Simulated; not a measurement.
The structure below was handed to an optimiser as a first guess. TiCl2(OSiH3) (intended: SMILES [SiH3][O][Ti]([Cl])[Cl]), torsions set: Cl2-Ti1-O4-Si5 = 60 deg, Ti1-O4-Si5-H6 = 120 deg.

```xyz
8

Ti     0.8234     0.5316     1.4177
Cl     0.8110    -0.7664     3.0903
Cl     1.9231     2.3220     1.6731
O      0.2687     0.0754    -0.1321
Si    -0.7574    -0.4371    -1.2821
H     -0.8481     0.6300    -2.2938
H     -2.0519    -0.6841    -0.6344
H     -0.1688    -1.6714    -1.8388
```
Charge 0, spin multiplicity 2.

Level of theory: PBE0/def2-TZVP, unrestricted.

After 9 energy evaluations the energy has fallen by 33.98 kJ/mol and the intended bonds are there. The end point (C1): very flat minimum (lowest mode 8 cm⁻¹; its symmetry is not resolved). The Ti–O–Si unit, bent at the start, has become essentially linear, so the two set torsions are no longer defined.

Final geometry:
```xyz
8

Ti     0.9239     0.5083     1.5165
Cl     0.9457    -0.8334     3.2739
Cl     1.9945     2.4426     1.5235
O      0.0293     0.0194     0.0612
Si    -0.7937    -0.4344    -1.2973
H     -0.7575     0.6764    -2.2799
H     -2.1978    -0.7396    -0.9284
H     -0.1443    -1.6392    -1.8696
```

At the end point <S²> = 0.75. The multiplicity was held at 2; other spin states were not compared, and one may lie lower. Bonds are judged by distance (1.2 times the sum of covalent radii, 1.32 for bridging hydrogen, 1.5 where pieces are held stiffly; atoms across a flat four-ring of two O, N, S or halogen bridges, and doubly bridged s-block atoms, are not joined).
